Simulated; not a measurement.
The manganese ion Mn+, configuration [Ar] 3d5 4s1 (the NIST ground configuration).

Calculated with a radial shooting solver on a logarithmic mesh with Libxc functionals: Dirac Kohn-Sham, BLYP, spin-unpolarised, spherical densities, finite nucleus; open shells fill j = l - 1/2 first; Fermi nuclear charge, rms radius 3.7057 fm.

Energy parts (eV):
total: -31519.576
kinetic: 31925.732
electron-nucleus: -75101.498
Hartree: 13073.613
exchange-correlation: -1417.423

Orbitals (lengths in bohr, moments of r in powers of bohr):
orbital  occ.  eigenvalue (eV)     <r^2>
1s1/2       2        -6438.657  0.004987
2s1/2       2        -751.8511   0.09222
2p1/2       2        -645.3172   0.07399
2p3/2       4        -634.8744   0.07565
3s1/2       2         -93.8102    0.8384
3p1/2       2         -63.4772    0.9532
3p3/2       4         -62.2023    0.9727
3d3/2       4         -14.8959     1.866
3d5/2       1         -14.7756     1.884
4s1/2       1         -11.9416     8.995

The highest occupied level is 4s1/2 at -11.942 eV. Summed over all electrons, <r^2> = 26.46 bohr^2, which gives a Langevin (diamagnetic) susceptibility term of -21 x 10^-6 cm^3/mol. For comparison, the ionisation energy in NIST's Atomic Spectra Database is 15.640 eV (measured). In exact Kohn-Sham theory the highest level is minus the ionisation energy, but local and semilocal functionals leave it too shallow, through self-interaction and a potential that decays too fast; potentials with the right tail come closer.

Beside tabulated values, note that spin-unpolarised runs miss the spin-polarisation part of the exchange energy of open shells.

The run behind this took 0.07 s on one thread (processor not recorded).
